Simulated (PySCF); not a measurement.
**Electric field gradients and quadrupole coupling constants**

Species: C5H8N2.
Cartesian coordinates in Å at the GFN2-xTB level; atoms count from 1:
```
atom  x, y, z in Å
C1    -2.6684    0.0935   -0.3751
C2    -1.6030    0.6175    0.2242
C3    -0.2662    0.0592    0.1974
C4    -0.0083   -1.2609   -0.4771
N5     0.6514    0.7517    0.7524
N6     1.8608    0.4826    1.0442
C7     2.9431    0.8212    0.4912
H8    -3.6320    0.5690   -0.3191
H9    -2.6218   -0.8197   -0.9428
H10   -1.6885    1.5419    0.7789
H11   -0.1959   -1.1814   -1.5473
H12    1.0251   -1.5647   -0.3214
H13   -0.6660   -2.0268   -0.0701
H14    3.8577    0.6135    1.0203
H15    3.0077    1.3115   -0.4778
```

Field gradients from the PBE0/pcSseg-1 density (PySCF, non-relativistic), principal values in atomic units, ordered |Vxx| ≤ |Vyy| ≤ |Vzz|:

```json
{"atom": "N5", "Vxx": "0.3659", "Vyy": "0.6856", "Vzz": "-1.0515"}
{"atom": "N6", "Vxx": "0.4097", "Vyy": "0.7206", "Vzz": "-1.1303"}
```

Find the asymmetry η = (Vxx − Vyy)/Vzz and the couplings χ = eQV/h (234.96 MHz × Q in barn × V in au), with Q(14N) = 0.02044 b.

| atom | environment | nucleus | η | χzz (MHz) | χxx (MHz) | χyy (MHz) |
| --- | --- | --- | --- | --- | --- | --- |
| N5 | C=N nitrogen | 14N | 0.30 | -5.05 | 1.76 | 3.29 |
| N6 | C=N nitrogen | 14N | 0.28 | -5.43 | 1.97 | 3.46 |

What is Vzz at N5 in SI units (1 au = 9.71736 × 10²¹ V/m²)?

-1.0515 au = -10.218 × 10²¹ V/m².

What couplings would deuterons (Q(2H) = 0.00286 b) have in place of the hydrogens, at this geometry?

| atom | bonded to | bond length (Å) | Vzz (au) | η | χzz (kHz) |
| --- | --- | --- | --- | --- | --- |
| H8 | C1 | 1.076 | 0.3390 | 0.05 | 228 |
| H9 | C1 | 1.076 | 0.3377 | 0.06 | 227 |
| H10 | C2 | 1.081 | 0.3221 | 0.05 | 216 |
| H11 | C4 | 1.089 | 0.3110 | 0.02 | 209 |
| H12 | C4 | 1.088 | 0.3092 | 0.03 | 208 |
| H13 | C4 | 1.089 | 0.3116 | 0.02 | 209 |
| H14 | C7 | 1.077 | 0.3316 | 0.07 | 223 |
| H15 | C7 | 1.088 | 0.3114 | 0.07 | 209 |

Isolated species at its GFN2-xTB geometry (one conformer only). GFN2-xTB bond lengths can be off by several hundredths of an ångström, more for odd bonds, and the gradients follow them. With so small a basis the couplings can be 20 % off.

Time and hardware: the PBE0/pcSseg-1 NMR shielding run behind this (15 atoms in its input) took 17 s (wall time) on one thread (processor not recorded).
